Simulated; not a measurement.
Gas-phase electronic energies from the program, PBE0-D4/def2-TZVP geometries. CBS: MP2 limit from def2 TZ/QZ plus the TZ coupled-cluster correction, frozen cores. DFT in def2-TZVPP. B3LYP here is the variant with VWN-RPA as its local correlation; programs differ in this. One conformer a species, not always the lowest. Close contacts that the SMILES don't draw, and that count in the energies: H···Si 1.63 Å in `N[Si@@H]1[SiH2][C@H]1F`.

Consider the isomerisation: `N[Si@@H]1[SiH2][C@H]1F` → `CN1[SiH2][SiH]1F`.

(1) Is it downhill or uphill in electronic energy at CCSD(T)/CBS, and by how much? (An estimate is asked.)

(2) What do these levels give: PBE-D4, B3LYP-D4, ωB97M-V, r2SCAN, B3LYP, HF/CBS(def2)? (Estimate.)

Largest T1 diagnostic among the species: 0.014.

## Answers

(1) The calculation gave: Downhill: ΔE = -66.9 kcal/mol.

(2) The program gave: PBE-D4 -60.4, B3LYP-D4 -64.9, ωB97M-V -62.9, r2SCAN -65.7, B3LYP -65.5, HF/CBS(def2) -73.7 kcal/mol.

From PBE to PBE0 (25 % exact exchange), in def2-TZVPP and without D4, ΔE moves by −3.1 kcal/mol. In def2-TZVPP, CCSD(T) changes the Hartree–Fock value by +6.4 kcal/mol (the triples alone add +0.9 kcal/mol) and MP2 changes it by +2.1 kcal/mol.

Wall times of runs on species here (11 atoms): PBE-D4/def2-TZVPP single point (2 runs), 2.5 to 2.9 s each; CCSD(T)/def2-TZVPP single point (2 runs), 2.7 to 3 min each. They ran on 4 threads of AMD EPYC 7R43 or Arm Neoverse V1. The hosts were shared with other jobs. The program was a development build.
